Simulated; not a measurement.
The numbers below are computed, except where a source is named.
All-electron atom: Bk2+ in [Rn] 5f7.25 6d1.75 (fractional occupations, a model configuration). Level of theory: Dirac Kohn-Sham, BLYP, spin-unpolarised, spherical densities, finite nucleus; open shells are shared between the two j in proportion to 2j + 1; Fermi nuclear charge, rms radius 5.82 fm (estimated from 0.836 A^(1/3) + 0.57 fm) (a radial shooting solver on a logarithmic mesh with Libxc functionals).

Unscreened Slater integrals over Kohn-Sham orbitals (hartree). Large and small components are both included.

| integral | value |
|---|---|
| F0(6d5/2,6d5/2) | 0.35201 |
| F2(6d5/2,6d5/2) | 0.18640 |
| F4(6d5/2,6d5/2) | 0.12370 |
| F0(6d5/2,6d3/2) | 0.36029 |
| F2(6d5/2,6d3/2) | 0.19034 |
| G2(6d5/2,6d3/2) | 0.18987 |
| G4(6d5/2,6d3/2) | 0.12606 |
| F0(6d5/2,5f7/2) | 0.43754 |
| F2(6d5/2,5f7/2) | 0.13727 |
| F4(6d5/2,5f7/2) | 0.071446 |
| G1(6d5/2,5f7/2) | 0.073427 |
| G3(6d5/2,5f7/2) | 0.055917 |
| G5(6d5/2,5f7/2) | 0.042347 |
| F0(6d5/2,5f5/2) | 0.43912 |
| F2(6d5/2,5f5/2) | 0.13408 |
| F4(6d5/2,5f5/2) | 0.068839 |
| G1(6d5/2,5f5/2) | 0.067516 |
| G3(6d5/2,5f5/2) | 0.052341 |
| G5(6d5/2,5f5/2) | 0.039879 |
| F0(6d3/2,6d3/2) | 0.36933 |
| F2(6d3/2,6d3/2) | 0.19543 |
| F0(6d3/2,5f7/2) | 0.45630 |
| F2(6d3/2,5f7/2) | 0.15023 |
| G3(6d3/2,5f7/2) | 0.064650 |
| G5(6d3/2,5f7/2) | 0.048686 |
| F0(6d3/2,5f5/2) | 0.45810 |
| F2(6d3/2,5f5/2) | 0.14697 |
| G1(6d3/2,5f5/2) | 0.079952 |
| G3(6d3/2,5f5/2) | 0.060746 |
| F0(5f7/2,5f7/2) | 0.78370 |
| F2(5f7/2,5f7/2) | 0.38808 |
| F4(5f7/2,5f7/2) | 0.25298 |
| F6(5f7/2,5f7/2) | 0.18559 |
| F0(5f7/2,5f5/2) | 0.79409 |
| F2(5f7/2,5f5/2) | 0.39352 |
| F4(5f7/2,5f5/2) | 0.25668 |
| G2(5f7/2,5f5/2) | 0.39295 |
| G4(5f7/2,5f5/2) | 0.25638 |
| G6(5f7/2,5f5/2) | 0.18816 |
| F0(5f5/2,5f5/2) | 0.80488 |
| F2(5f5/2,5f5/2) | 0.39947 |
| F4(5f5/2,5f5/2) | 0.26080 |

The calculation behind this took 0.28 s (wall time) on one thread (processor not recorded).
